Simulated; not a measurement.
Molecule: furan-2-ylgermane, C₄H₆GeO, net charge 0, singlet state. 
Structure (B3LYP-D3(BJ)/def2-TZVP minimum search):
```
C
C 1 1.3623
O 1 1.3751 2 108.86
C 3 1.3588 1 107.55 2 0.00
C 4 1.3554 3 110.44 1 0.00
H 4 1.0758 5 133.46 2 180.00
H 5 1.0767 4 126.51 6 0.00
H 2 1.0772 1 125.85 3 180.00
Ge 1 1.9394 2 132.82 8 0.00
H 9 1.5355 1 106.79 2 0.00
H 9 1.5374 10 110.12 1 119.85
H 9 1.5374 10 110.12 11 120.30
```

Quantity: vertical ionisation energy (to the doublet state of charge +1; each state is the SCF solution reached for its spin; for the singlet the Hartree-Fock reference is unstable and T1 is 0.013), in eV. Cores are frozen in the correlated levels unless marked. Open shells are spin-unrestricted. No spin-orbit coupling. The frozen core is the preceding noble-gas configuration, with the filled d and f shells of earlier blocks. Non-relativistic. Basis-set limits of correlation are two-point, X^-3; Hartree-Fock from the larger set.

| level | program | vertical ionisation energy (eV) |
|---|---|---|
| HF/aug-cc-pVDZ | unnamed code | 7.37 |
| HF/aug-cc-pVTZ | unnamed code | 7.36 |
| HF/aug-cc-pVQZ | unnamed code | 7.36 |
| SVWN5/def2-TZVPD | unnamed code | 8.82 |
| PBE/def2-TZVPD | unnamed code | 8.58 |
| r2SCAN/def2-TZVPD | unnamed code | 8.53 |
| PBE0/def2-TZVPD | unnamed code | 8.61 |
| BHLYP/def2-TZVPD | unnamed code | 8.44 |
| CAM-B3LYP/def2-TZVPD | unnamed code | 8.69 |
| RI-MP2/aug-cc-pVTZ | unnamed code | 9.13 |
| RI-MP2/CBS(aug-cc-pVTZ,aug-cc-pVQZ) | unnamed code | 9.21 |
| SCS-MP2/aug-cc-pVDZ | unnamed code | 8.91 |
| CCSD/aug-cc-pVDZ | unnamed code | 8.63 |
| CCSD(T)/aug-cc-pVDZ | unnamed code | 8.71 |
